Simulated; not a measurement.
Reactions of `C[CH]1[AlH][SiH]1[SiH3]`.

Isolated molecules relaxed with PBE0-D4/def2-TZVP; ΔE leaves out vibrations. CCSD(T)/CBS adds triple-zeta CCSD(T) − MP2 to the extrapolated MP2 energy (def2 sets, frozen cores). This one scheme is used for every species, atoms too. DFT in def2-TZVPP. No spin–orbit coupling; open shells (•) take unrestricted orbitals. Spin–orbit coupling would lower the free atoms: a little for Al, C, Si. One conformer a species, not always the lowest.

| reaction | PBE-D4 (kcal/mol) | ωB97X-V (kcal/mol) | r2SCAN-D4 (kcal/mol) | PBE0-D4 (kcal/mol) | CCSD(T)/CBS(def2) (kcal/mol) |
| --- | --- | --- | --- | --- | --- |
| `C[C@@H]1[AlH][Si@H]1[SiH3]` + CH₄ → `C[C@H]1[AlH][Si@@H]1C` + SiH₄ | 8.4 | 5.2 | 7.0 | 7.6 | 5.7 |
| `C[C@@H]1[AlH][Si@H]1[SiH3]` → Al• + 2 C• + 9 H• + 2 Si• | 1085.0 | 1085.3 | 1083.7 | 1078.1 | 1078.9 |
| `C[C@@H]1[AlH][Si@H]1[SiH3]` + `NC(O)O` → `OC(O)N[SiH3]` + `C[CH]1[AlH][SiH2]1` | -1.0 | -5.7 | -3.8 | -2.3 | -5.3 |
| `C[C@@H]1[AlH][Si@H]1[SiH3]` + `BNCC` → `BN([SiH3])CC` + `C[CH]1[AlH][SiH2]1` | 0.7 | -4.2 | -2.1 | -0.7 | -4.6 |
| `C[C@@H]1[AlH][Si@H]1[SiH3]` → `C[SiH2][SiH]1[CH2][AlH]1` | -11.6 | -12.4 | -12.8 | -12.1 | -12.4 |
| `C[C@@H]1[AlH][Si@H]1[SiH3]` + `[CH3][Al]([NH2])[OH]` → `[NH2][Al]([OH])[CH2][SiH3]` + `C[CH]1[AlH][SiH2]1` | 4.3 | 1.1 | 2.5 | 3.2 | 1.3 |
| `C[C@@H]1[AlH][Si@H]1[SiH3]` + `CO[SiH2]S[SiH2]O` → `CO[SiH2]S[SiH2]OC` + `[SiH3][SiH]1[CH2][AlH]1` | 14.6 | 12.1 | 13.7 | 14.1 | 14.1 |
| `C[C@@H]1[AlH][Si@H]1[SiH3]` → `C[CH]1[AlH][SiH2]1` + `[SiH2]` | 63.7 | 62.2 | 66.0 | 64.8 | 60.2 |
| `C[C@@H]1[AlH][Si@H]1[SiH3]` + H₂ → `C[CH]1[AlH][SiH2]1` + SiH₄ | 2.2 | -2.3 | 0.4 | 0.7 | -1.0 |
| `C[C@@H]1[AlH][Si@H]1[SiH3]` + `CC(=N)C=O` → `CC(=N)C(C)=O` + `[SiH3][SiH]1[CH2][AlH]1` | -11.4 | -13.1 | -13.2 | -12.4 | -12.3 |

Largest T1 diagnostic: 0.018, for Al•.

Wall-clock times of runs on species here (2 to 17 atoms): PBE-D4/def2-TZVPP single point (19 runs), 0.1 to 6 s each on 2 to 4 threads, plus one NVIDIA H100 GPU for 2 of the runs; PBE0-D4/def2-TZVP vibrational analysis (13 runs), 0.15 s to 7.2 min each on 2 to 4 threads. They ran on various AMD EPYC, Arm Neoverse and Intel Xeon processors (where recorded). Some hosts and some GPUs were shared, and the program was a development build.
